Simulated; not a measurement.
Basis sets compared for InCl2(vinyl) (C₂H₃Cl₂In). The state is a singlet with charge 0. Geometry r2SCAN-D4/def2-SVP. The program on 2 threads of AMD EPYC 7R13 on a shared host; times are rough, and most runs start from earlier orbitals.

```xyz
8

In    0.7581   -0.4886   -1.1636
Cl    2.7932   -1.3003   -1.9986
Cl   -0.9252   -0.3149   -2.7998
C     0.2761    0.0892    0.8245
C    -0.9578    0.5357    1.0936
H     1.0364    0.0190    1.6115
H    -1.7357    0.6160    0.3244
H    -1.2451    0.8440    2.1081
```

In the def2 sets In takes a core potential; there is no spin–orbit coupling.

Binding counts from free atoms (In doublet, Cl doublet, C triplet, H doublet) in the same basis, without a counterpoise term.

```json
{"level": "PBE-D4/def2-SVP", "functions": "105", "energy (Eh)": "-1187.7946", "HOMO (eV)": "-7.09", "LUMO (eV)": "-2.63", "binding per atom (eV)": "3.71", "wall time": "1.2 s"}
{"level": "PBE-D4/def2-TZVP", "functions": "204", "energy (Eh)": "-1188.2115", "HOMO (eV)": "-7.27", "LUMO (eV)": "-2.80", "binding per atom (eV)": "3.70", "wall time": "2.3 s"}
{"level": "PBE0-D4/def2-SVP", "functions": "105", "energy (Eh)": "-1187.8814", "HOMO (eV)": "-8.44", "LUMO (eV)": "-1.87", "binding per atom (eV)": "3.65", "wall time": "1.7 s"}
{"level": "PBE0-D4/def2-TZVP (with forces)", "functions": "204", "energy (Eh)": "-1188.2919", "HOMO (eV)": "-8.55", "LUMO (eV)": "-2.00", "binding per atom (eV)": "3.64", "wall time": "6 s"}
{"level": "ωB97X-V/def2-TZVP", "functions": "204", "energy (Eh)": "-1188.5050", "HOMO (eV)": "-10.85", "LUMO (eV)": "-0.07", "binding per atom (eV)": "3.63", "wall time": "9 s"}
```

Problem. Estimate the rows for PBE-D4/def2-TZVPD, PBE0-D4/def2-TZVPD, ωB97X-V/def2-TZVPD.

Solution. 
```json
{"level": "PBE-D4/def2-TZVPD", "functions": "249", "energy (Eh)": "-1188.2132", "HOMO (eV)": "-7.32", "LUMO (eV)": "-2.85", "binding per atom (eV)": "3.69", "wall time": "3.9 s"}
{"level": "PBE0-D4/def2-TZVPD", "functions": "249", "energy (Eh)": "-1188.2930", "HOMO (eV)": "-8.58", "LUMO (eV)": "-2.04", "binding per atom (eV)": "3.64", "wall time": "5.5 s"}
{"level": "ωB97X-V/def2-TZVPD", "functions": "249", "energy (Eh)": "-1188.5062", "HOMO (eV)": "-10.88", "LUMO (eV)": "-0.13", "binding per atom (eV)": "3.63", "wall time": "14 s"}
```
